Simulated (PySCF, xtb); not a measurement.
bromotrifluoromethane (CBrF₃), SMILES FC(F)(F)Br.

xtb with GFN2-xTB at its own geometry gives an orbital gap of 5.18 eV and a dipole moment of 1.03 D.

Geometry optimised at B3LYP-D3(BJ)/def2-SVP.

Q: What does PBE/def2-TZVP in PySCF give? (The exact figures need the calculation; the answer reports its results.)

A: gap 5.70 eV (levels -7.74 and -2.04 eV), dipole 0.19 D.
